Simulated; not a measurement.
`FC1=C[SiH]1[GaH2]` + `CN[SiH3]` → `C[N]([SiH3])[GaH2]` + `FC1=C[SiH2]1` at 298.15 K and 1 bar (cleavage of the Ga–Si bond).

Program: an electronic-structure code. Geometries: PBE0-D4/def2-TZVP. ΔE: electronic, gas phase. CCSD(T)/CBS adds triple-zeta CCSD(T) − MP2 to the extrapolated MP2 energy (def2 sets, frozen cores). For Ga outer-core shells are correlated without core-valence functions, which leaves a few kJ/mol of doubt a bond. Scalar relativity is left out up to krypton.

```tsv
species	CCSD(T)/CBS energy (Eh)	H − E (kJ/mol)	S (J/(mol·K))
`FC1=C[SiH]1[GaH2]`	-2391.21861	140.5	364.4
`CN[SiH3]`	-386.04948	224.3	300.3
`C[N]([SiH3])[GaH2]`	-2310.60002	239.5	354.8
`FC1=C[SiH2]1`	-466.68690	118.5	284.5
```

H − E and S are ideal-gas, rigid-rotor, harmonic terms from PBE0-D4/def2-TZVP, for one conformer and one mirror image of each species. 1 Eh = 2625.50 kJ/mol, R = 8.31446 J/(mol·K).

Q: By hand: ΔE, ΔH, ΔS and ΔG.

A: ΔE = (-2310.60002) + (-466.68690) − (-2391.21861) − (-386.04948) = -0.01883 Eh = -49.4 kJ/mol. Δ(H − E) = 239.5 + 118.5 − 140.5 − 224.3 = -6.8, so ΔH = -56.2 kJ/mol. ΔS = 354.8 + 284.5 − 364.4 − 300.3 = -25.4 J/(mol·K). ΔG = -56.2 − 298.15 × (-25.4)/1000 = -48.6 kJ/mol.

Q: By hand: the equilibrium constant, and the temperature at which ΔG would vanish if ΔH and ΔS stayed fixed.

A: log₁₀ K = −ΔG/(RT ln 10) = 8.5. ΔG = 0 at ΔH/ΔS = 2213 K.

ΔH outweighs TΔS. A doubt of 5 kJ/mol in ΔE shifts log₁₀ K by 0.9 here. Other conformers and mirror images would add mixing entropy, several J/(mol·K) or more a flexible species. Modes under 60 cm⁻¹, often nearly free rotors, make the harmonic entropy too high. These are equilibria of isolated gas molecules and say nothing of rates. Largest T1 diagnostic: 0.015 (customary marks: 0.02 for closed shells, 0.045 for open ones).

Wall-clock times of runs on species here (7 to 12 atoms): PBE0-D4/def2-TZVP relaxation (4 runs), 17 to 79 s each; PBE0-D4/def2-TZVP vibrational analysis (4 runs), 51 s to 2.8 min each. They ran on 2 to 4 threads of Arm Neoverse V1 or Arm Neoverse V2 (where recorded). Some hosts were shared, and the program was a development build.
